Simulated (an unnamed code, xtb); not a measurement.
## Relative energy of two isomers of C4H2F2O

Structure a: `Fc1ccc(F)o1`, a singlet. Structure b: `Fc1coc(F)c1`, a singlet. Both are isolated molecules in the gas phase, relaxed with B3LYP-D3(BJ)/def2-SVP.

a (Å):

```yaml
atoms:
  - { symbol: C, position_ang: [-1.9321, -1.1228, 1.0342] }
  - { symbol: C, position_ang: [-0.8903, -0.5720, 0.3620] }
  - { symbol: C, position_ang: [-1.0481, 0.8593, 0.5281] }
  - { symbol: C, position_ang: [-2.1669, 1.0064, 1.2813] }
  - { symbol: F, position_ang: [-2.3112, -2.3618, 1.2348] }
  - { symbol: F, position_ang: [-2.7984, 2.0566, 1.7475] }
  - { symbol: O, position_ang: [-2.7248, -0.1844, 1.6033] }
  - { symbol: H, position_ang: [-0.1123, -1.1019, -0.1800] }
  - { symbol: H, position_ang: [-0.4159, 1.6526, 0.1397] }
```

b (Å):

```xyz
9

C    -1.5218   -0.7481    0.2338
C    -1.2639   -0.9739    1.5535
C    -1.8100    1.1275    1.3310
C    -1.8837    0.6307    0.0643
F    -1.4546   -1.6412   -0.7447
F    -2.0291    2.3279    1.8079
O    -1.4486    0.2114    2.2303
H    -0.9640   -1.8395    2.1328
H    -2.1511    1.1524   -0.8491
```

Question: Which of the two would you expect CCSD(T)/def2-SVP + ΔMP2/def2-TZVPP electronic energies to favour?

Answer: Structure a; the calculation gives E(b) − E(a) = +8.34 kJ/mol.

The same difference at several levels:

```
                             level               geometry  E(b) − E(a) (kJ/mol)  departure from the last row (kJ/mol)  job, with rough time for the two
                          GFN2-xTB               GFN2-xTB                   +1.56                                 −6.79                      optimisation
                         HF/STO-3G               GFN2-xTB                  +13.62                                 +5.27              single point, 0.62 s
                r2SCAN-D4/def2-SVP               GFN2-xTB                   +9.48                                 +1.14               single point, 3.2 s
             B3LYP-D3(BJ)/def2-SVP  B3LYP-D3(BJ)/def2-SVP                   +8.11                                 −0.24                optimisation, 38 s
                       HF/def2-SVP  B3LYP-D3(BJ)/def2-SVP                   +9.21                                 +0.86           part of the CCSD(T) run
                      MP2/def2-SVP  B3LYP-D3(BJ)/def2-SVP                  +11.63                                 +3.29           part of the CCSD(T) run
                  CCSD(T)/def2-SVP  B3LYP-D3(BJ)/def2-SVP                  +10.92                                 +2.58                      single point
CCSD(T)/def2-SVP + ΔMP2/def2-TZVPP  B3LYP-D3(BJ)/def2-SVP                   +8.34                                                      single point, 38 s
```

As drawn, both hold the same kinds of bond in the same numbers.

GFN2-xTB finds them nearly level. The largest departure from CCSD(T)/def2-SVP + ΔMP2/def2-TZVPP is that of GFN2-xTB, 6.79 kJ/mol. The last row adds to CCSD(T) the change of the MP2 difference between the two basis sets, here −2.58 kJ/mol.

With harmonic frequencies from B3LYP-D3(BJ)/def2-SVP (ideal gas, rigid rotor, one conformer each, 298.15 K, 1 atm): the zero-point term adds −0.20 kJ/mol; ΔH is +8.19 and ΔG +6.43 kJ/mol.

The correlated steps freeze 7 core orbitals. Programs: unnamed code, xtb 6.7.1; the last row on 2 threads of Intel(R) Xeon(R) Processor @ 2.70GHz on a shared host.

Wall time of the runs with 9 atoms in the input: unnamed code (12 runs), 0.3 s to 1.9 min each. They ran on 2 threads of Intel Xeon at 2.7 GHz. The times give a sense of scale. The machines were shared with other jobs. The unnamed code was a development build.
